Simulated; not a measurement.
The structure below was handed to an optimiser as a first guess. Pb2Cl4, start arrangement: two intended bridges, folded.

```xyz
6

Pb    -0.2747    -0.3600    -1.4880
Pb    -0.2747    -0.3600     1.4880
Cl    -0.2747    -0.3600    -3.9680
Cl    -0.2747    -0.3600     3.9680
Cl     1.9524    -0.3600     0.0000
Cl    -0.8537     1.8002     0.0000
```
Charge 0, spin multiplicity 1.

Method: PBE0-D3(BJ)/def2-TZVP with def2 ECPs, restricted as run.

After 26 energy evaluations the energy has fallen by 34.8 kcal/mol and the atoms relax to a network that is three-dimensional, 6 bonds (2 Cl with 1 neighbour, 2 Cl with 2 neighbours, 2 Pb with 3 neighbours). Against the start: the six Pb–Cl bonds are kept, and the Pb1–Pb2 distance opens from 2.98 to 3.99 Å. The end point (C2v): minimum.

Final geometry:
Bond lengths (Å): Pb1–Cl3 2.449, Pb1–Cl5 2.701, Pb1–Cl6 2.701, Pb2–Cl4 2.449, Pb2–Cl5 2.701, Pb2–Cl6 2.701; angles (°): Cl3–Pb1–Cl5 96.4, Cl3–Pb1–Cl6 96.4, Cl5–Pb1–Cl6 84.0, Cl4–Pb2–Cl5 96.4, Cl4–Pb2–Cl6 96.4, Cl5–Pb2–Cl6 84.0, Pb1–Cl5–Pb2 95.2, Pb1–Cl6–Pb2 95.2.

Another start of this set ends 3.25 kcal/mol lower at this level (three-dimensional, 6 bonds (2 Cl with 1 neighbour, 2 Cl with 2 neighbours, 2 Pb with 3 neighbours); that end against this one: Cl–Pb 2.47/2.50/2.66/2.73 against 2.45/2.70 Å; terminal Cl atoms on opposite sides of the Pb2Cl2 ring against the same side; Cs). Spin–orbit coupling is left out, which matters for heavy atoms. Bonds are judged by distance (1.2 times the sum of covalent radii, 1.32 for bridging hydrogen, 1.5 where pieces are held stiffly; atoms across a flat four-ring of two O, N, S or halogen bridges, and doubly bridged s-block atoms, are not joined).
